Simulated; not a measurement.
Mulliken charges of `CC(Br)(Br)Br` from r2SCAN/def2-TZVPP (PBE0-D4/def2-TZVP geometry).

```
atom   x (Å)   y (Å)   z (Å)  charge (e)
  C1  -0.396   0.276   0.716      -0.147
  C2   0.295  -0.205  -0.533       0.109
 Br3   1.921  -1.157  -0.063      -0.065
 Br4  -0.878  -1.400  -1.517      -0.065
 Br5   0.748   1.309  -1.661      -0.065
  H6   0.267   0.946   1.265       0.077
  H7  -1.308   0.809   0.447       0.077
  H8  -0.649  -0.578   1.346       0.077
```

**Question.** By hand: the dipole of these point charges (1 e Å = 4.8032 D).

**Answer.** Σ q r = (-0.156, 0.109, 0.283) e Å, of length 0.341 e Å = 1.64 D.

**Question.** How does the dipole of the full density compare? (Estimate.)

**Answer.** The calculation gave: (-0.165, 0.115, 0.298) e Å, 1.73 D; the point charges give 0.95 times that, at 0° from its direction.

Point charges leave out the atoms' own dipoles, such as those of lone pairs, and Mulliken's split depends on the basis, so the close match here is no proof of good charges.

Wall-clock times of runs on this molecule (8 atoms): PBE0-D4/def2-TZVPP single point, 13 s on 2 threads; PBE0-D4/def2-TZVP vibrational analysis, 96 s on one NVIDIA H100 GPU, with 2 threads. The processor was AMD EPYC 7R13. The hosts and some GPUs were shared, and the program was a development build.
